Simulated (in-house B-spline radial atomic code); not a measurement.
Spin-orbit splittings of orbital energies (j = l + 1/2 less j = l - 1/2) and ratios of mean radii (lower j over upper j) along the 5-electron series, configuration [He] 2s2 2p1. Computed with an all-electron radial atomic-structure program (B-spline basis): Dirac-Hartree-Fock, average of the configuration, finite nuclei.

```json
{"ion": "W69+", "Z": "74", "splitting of 2p (eV)": "1486.67", "radius ratio of 2p": "0.89438"}
{"ion": "Re70+", "Z": "75", "splitting of 2p (eV)": "1580.57", "radius ratio of 2p": "0.89112"}
{"ion": "Os71+", "Z": "76", "splitting of 2p (eV)": "1679.35", "radius ratio of 2p": "0.8878"}
{"ion": "Ir72+", "Z": "77", "splitting of 2p (eV)": "?", "radius ratio of 2p": "?"}
{"ion": "Pt73+", "Z": "78", "splitting of 2p (eV)": "1892.48", "radius ratio of 2p": "0.88096"}
{"ion": "Au74+", "Z": "79", "splitting of 2p (eV)": "2007.3", "radius ratio of 2p": "0.87743"}
{"ion": "Hg75+", "Z": "80", "splitting of 2p (eV)": "?", "radius ratio of 2p": "?"}
{"ion": "Tl76+", "Z": "81", "splitting of 2p (eV)": "2254.7", "radius ratio of 2p": "0.87016"}
{"ion": "Pb77+", "Z": "82", "splitting of 2p (eV)": "2387.82", "radius ratio of 2p": "0.86641"}
{"ion": "Bi78+", "Z": "83", "splitting of 2p (eV)": "?", "radius ratio of 2p": "?"}
{"ion": "Po79+", "Z": "84", "splitting of 2p (eV)": "2674.37", "radius ratio of 2p": "0.85869"}
```

(1) Fill in the row of Ir72+.

(2) Fill in the row of Hg75+.

(3) Fill in the row of Bi78+.

(4) With what power of Z does the column «splitting of 2p (eV)» change over this range?

## Answers

(1) splitting of 2p (eV): 1783.24; radius ratio of 2p: 0.88441.

(2) splitting of 2p (eV): 2127.95; radius ratio of 2p: 0.87383.

(3) splitting of 2p (eV): 2527.62; radius ratio of 2p: 0.86259.

(4) A fit of the logarithm of its size against log Z from Z = 74 to 84 has slope 4.63. An unscreened hydrogenic electron would give 4 at low Z; screening and relativity both raise the apparent power.

Cost: 11 timed runs behind this took 0.22 to 0.65 s of wall time each (median 0.34 s), on one thread (processor not recorded).
